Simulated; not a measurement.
A set of 12 reactions (group exchange), with CCSD(T)/CBS values in kJ/mol:

| reaction | ΔE |
| --- | --- |
| `FCC(=S)S` + `C[SiH3]` → `C[SiH2]C(=S)S` + `CF` | -30.3 |
| `O=C[SiH2][CH2][InH2]` + `F[SiH3]` → `O=C[SiH2][SiH2]F` + `[CH3][InH2]` | 25.9 |
| `[SeH]C1=NCO1` + `B[CH2][GeH3]` → `B[CH2][GeH2][SeH]` + `C1=NCO1` | -94.1 |
| `B[SiH](F)[SiH2]N` + `BCCCl` → `BBCCCl` + `N[SiH2][SiH2]F` | -14.0 |
| `O=CN[SiH3]` + `CC(F)CF` → `CC(F)[SiH3]` + `O=CNCF` | 93.5 |
| `B[SiH2]OCC` + CH₃SH → `B[SiH2]CS` + `CCO` | 92.5 |
| `BCC(B)O` + `CC(C)F` → `BC(C)F` + `BCC(C)O` | 3.4 |
| `N=C=C[SiH2][GeH3]` + `O[SiH2][SiH3]` → `[SiH3][SiH2][SiH2][GeH3]` + `N=C=CO` | 196.7 |
| `FB(Cl)C[SiH3]` + `FCCCl` → `FCC[SiH3]` + `FB(Cl)CCl` | 36.2 |
| `COB(C)O` + `[SH][Al]1[CH2][SiH2]1` → `C[SiH]1[CH2][Al]1[SH]` + `CB(O)O` | -85.3 |
| `[SiH3][AlH][Cl]` + `C=C(F)S[SiH3]` → `[SiH3][AlH][S][SiH3]` + `C=C(F)Cl` | 57.4 |
| `CB(C)C[SiH3]` + `NC1CO1` → `[SiH3]C1CO1` + `CB(C)CN` | 72.8 |

Computed with an electronic-structure code on PBE0-D4/def2-TZVP structures; ΔE is electronic, products minus reactants. CCSD(T)/CBS adds triple-zeta CCSD(T) − MP2 to the extrapolated MP2 energy (def2 sets, frozen cores). This one scheme is used for every species. DFT in def2-TZVPP. B3LYP here is the variant with VWN-RPA as its local correlation; programs differ in this. def2 core potentials past Kr. For Ge, In, Se outer-core shells are correlated without core-valence functions, which leaves a few kJ/mol of doubt a bond. Scalar relativity is left out up to krypton. One conformer a species, not always the lowest.

**Question.** Give the mean, mean absolute and largest difference (level minus CCSD(T)/CBS, kJ/mol) for: PBE0-D4, B3LYP-D4, B2PLYP, PBE, r2SCAN, PBE0, SCS-MP2/def2-TZVPP, CCSD/def2-TZVPP, CCSD(T)/def2-TZVPP, HF/def2-QZVPP, SCS-MP2/def2-QZVPP, HF/CBS(def2), MP2/CBS(def2), CCSD/CBS(def2). (An estimate is asked.)

**Answer.** The calculation gave: 
```csv
level,mean,mean absolute,largest
PBE0-D4,-3.7,6.1,-19.6
B3LYP-D4,-0.8,4.2,-8.9
B2PLYP,1.4,3.6,6.9
PBE,-4.8,9.0,-25.8
r2SCAN,0.1,4.1,8.4
PBE0,-3.1,6.0,-16.4
SCS-MP2/def2-TZVPP,2.8,3.2,13.4
CCSD/def2-TZVPP,0.8,1.5,4.7
CCSD(T)/def2-TZVPP,0.3,1.7,-3.7
HF/def2-QZVPP,5.8,9.1,24.5
SCS-MP2/def2-QZVPP,2.8,3.4,16.1
HF/CBS(def2),5.9,9.1,24.8
MP2/CBS(def2),2.3,4.4,19.7
CCSD/CBS(def2),0.5,1.6,3.5
```

The largest T1 diagnostic in the set is 0.016, for `FCC(=S)S` (customary mark 0.02).

CCSD(T)/CBS is a level of theory with its own doubt, and the functionals carry their triple-zeta basis error, so these figures describe this set and don't rank the functionals.

Wall-clock times of runs on species here (5 to 16 atoms): PBE0-D4/def2-TZVPP single point (48 runs), 0.35 to 8.1 s each on 2 to 8 threads, plus one NVIDIA H100 GPU for one of the runs; CCSD(T)/def2-QZVPP single point (5 runs), 8 to 16 s each on 2 to 4 threads, plus one NVIDIA H100 GPU for 2 of the runs; PBE0-D4/def2-TZVP relaxation (48 runs), 2.7 s to 2.2 min each on 2 to 8 threads, plus one NVIDIA H100 GPU for one of the runs; PBE0-D4/def2-TZVP vibrational analysis (36 runs), 7.5 s to 4.9 min each on 2 to 8 threads. They ran on various AMD EPYC, Arm Neoverse and Intel Xeon processors (where recorded). Some hosts and some GPUs were shared with other jobs. The program was a development build.
